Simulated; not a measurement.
Species: Fm XXXVII. Configuration: [Kr] 4d10 4f14 5s2 5p2. Method: Dirac Kohn-Sham, relativistic LDA (MacDonald-Vosko exchange, VWN5 correlation), spin-unpolarised, spherical densities, finite nucleus; open shells fill j = l - 1/2 first; Fermi nuclear charge, rms radius 5.89 fm (estimated from 0.836 A^(1/3) + 0.57 fm); computed with a radial shooting solver on a logarithmic mesh with Libxc functionals.

Normalised radial functions P(r) = r R(r) (large component), r in bohr:

r	4d3/2	4f7/2
0.0005693	0.0001	0.0000
0.0007413	0.0001	0.0000
0.0009653	0.0003	0.0000
0.001247	0.0004	0.0000
0.001624	0.0007	0.0000
0.002114	0.0013	0.0000
0.002731	0.0023	0.0000
0.003556	0.0042	0.0000
0.00463	0.0076	0.0000
0.005981	0.0137	0.0001
0.007788	0.0252	0.0002
0.01014	0.0461	0.0006
0.0131	0.0822	0.0015
0.01706	0.1466	0.0039
0.02221	0.2539	0.0097
0.02869	0.4150	0.0229
0.03736	0.6489	0.0535
0.04865	0.9322	0.1187
0.06284	1.1793	0.2415
0.08183	1.2511	0.4647
0.1066	0.9384	0.8115
0.1376	0.1695	1.2461
0.1792	-0.9245	1.6881
0.2334	-1.8225	1.9343
0.3015	-2.0305	1.8291
0.3925	-1.5292	1.3732
0.5111	-0.7695	0.7739
0.6603	-0.2519	0.3114
0.8597	-0.0445	0.0751
1.119	-0.0037	0.0094
1.446	-0.0001	0.0006
1.883	0.0000	0.0000

4d3/2: eigenvalue -2137.2 eV, 1 radial node at r = 0.144 bohr, <r> = 0.303 bohr, 90 % of the charge inside 0.446 bohr. 4f7/2: eigenvalue -1663.2 eV, 0 radial nodes, <r> = 0.297 bohr, 90 % of the charge inside 0.451 bohr.

Run time: the run behind this took 0.12 s (wall time) on one thread (processor not recorded).
